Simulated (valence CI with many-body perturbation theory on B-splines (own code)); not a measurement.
**No⁶²⁺: magnetic and hyperfine properties of the levels**

Computed by valence CI with perturbative core correlation (CI+MBPT): four valence electrons over a frozen Dirac-Fock core [Kr], a basis of 7 s, 7 p, 8 d, 6 f, 4 g, 1 h functions for each j, with the one-electron correlation potential Σ1, the two-electron term Σ2, the three-electron term Σ3, Breit, model QED; selected CI, second order for the rest, scaled by the run's own slope (own B-spline code, finite nucleus).

No measured spectrum was set against this ion. As an estimate, large intervals hold to a few tenths of a per cent, small ones and those within an open d or f shell to about a per cent. Excitations out of the core, of the other parity, are not computed and may begin above about 217 eV (a cautious bound); beyond it only levels of the ground parity were kept, without lifetimes.

A/g_I is the dipole constant over the nuclear g factor μ/I (μ in nuclear magnetons, uniformly magnetised nucleus), B/Q the quadrupole constant per barn. Both hold the static response of the core; the bare values leave it out. Large factors of s and p1/2 electrons are usually good to 5 to 10 %; those of open d and f shells near neutrality can be off by tens of per cent, and small factors of p3/2, d and f electrons come from cancelling terms and can be off by a factor of two or in sign, in half-filled shells by more. B is blank for J = 1/2, where it vanishes, and for nearly pure S terms. Energies count from the lowest level. Levels with J = 0 are left out.

Levels are named by their leading jj configuration (3d3/2^4 stands for four electrons in 3d with j = 3/2), which in mixed levels can hold well under half, so a name can repeat and another be missing. Letters in brackets count levels of one name in rising energy.

```tsv
Level	E (× 10³ cm⁻¹)	g	A/g_I (MHz)	A/g_I bare	B/Q (MHz/b)	B/Q bare
(4d3/2^3 4d5/2) J=1	751.46	1.492	-14500	-10700	16500	15700
(4d3/2^3 4d5/2) J=4	814.08	1.048	61200	61600	-1120	-2100
(4d3/2^3 4d5/2) J=2	832.88	1.166	41200	42500	76100	73700
(4d3/2^3 4d5/2) J=3	846.79	1.086	55300	56000	60000	57700
(4d3/2^2 4d5/2^2) J=2 [a]	1543.2	1.351	5630	8220	32300	31300
(4d3/2^2 4d5/2^2) J=4 [a]	1564.8	1.129	47800	48800	-31000	-30700
(4d3/2^2 4d5/2^2) J=3 [a]	1572.2	1.195	35200	36600	11400	10900
(4d3/2^2 4d5/2^2) J=5	1591.7	1.081	54300	54900	51000	49000
(4d3/2^2 4d5/2^2) J=6	1609.4	1.061	58500	59000	66300	63600
(4d3/2^2 4d5/2^2) J=1	1618.3	1.018	68500	68700	13200	12600
(4d3/2^2 4d5/2^2) J=3 [b]	1628.5	1.034	64700	65000	9070	8740
(4d3/2^2 4d5/2^2) J=4 [b]	1637.4	1.031	62800	63000	-8690	-8000
(4d3/2^2 4d5/2^2) J=2 [b]	1644.7	1.061	58200	58700	36100	34900
(4d3/2^2 4d5/2^2) J=2 [c]	1706.6	0.952	78800	78500	-11500	-11300
(4d3/2^2 4d5/2^2) J=4 [c]	1731.2	1.165	41200	42500	97200	93800
(4d3/2^2 4d5/2^2) J=2 [d]	1798.3	1.074	57900	58600	-49100	-47200
(4d3/2 4d5/2^3) J=4 [a]	2360.0	1.183	36800	38200	-66500	-64500
(4d3/2 4d5/2^3) J=3 [a]	2364.0	1.240	24400	26100	9590	9640
(4d3/2 4d5/2^3) J=1 [a]	2389.2	1.084	47700	48100	22800	21700
(4d3/2 4d5/2^3) J=5	2400.8	1.132	46300	47300	-41500	-40400
(4d3/2 4d5/2^3) J=6	2404.8	1.085	53300	53900	83500	81200
(4d3/2 4d5/2^3) J=2 [a]	2438.0	1.047	62200	62600	46900	44800
(4d3/2 4d5/2^3) J=3 [b]	2447.9	1.082	54400	55000	11800	12000
(4d3/2 4d5/2^3) J=1 [b]	2518.8	1.369	9110	12000	-44800	-43000
(4d3/2 4d5/2^3) J=3 [c]	2521.4	1.054	59200	59600	82300	79000
(4d3/2 4d5/2^3) J=4 [b]	2523.8	1.050	59600	60000	79900	77600
(4d3/2 4d5/2^3) J=2 [b]	2537.1	1.115	49200	50100	-109000	-105000
(4d5/2^4) J=4	3207.6	1.175	36800	38100	-67700	-65000
(4d5/2^4) J=2	3251.3	1.156	37600	38700	50300	48300
```

Timing: the calculation behind this took 58 s (wall time) on one thread of Intel Xeon at 2.3 GHz. The host was shared with other jobs, which can slow a run.
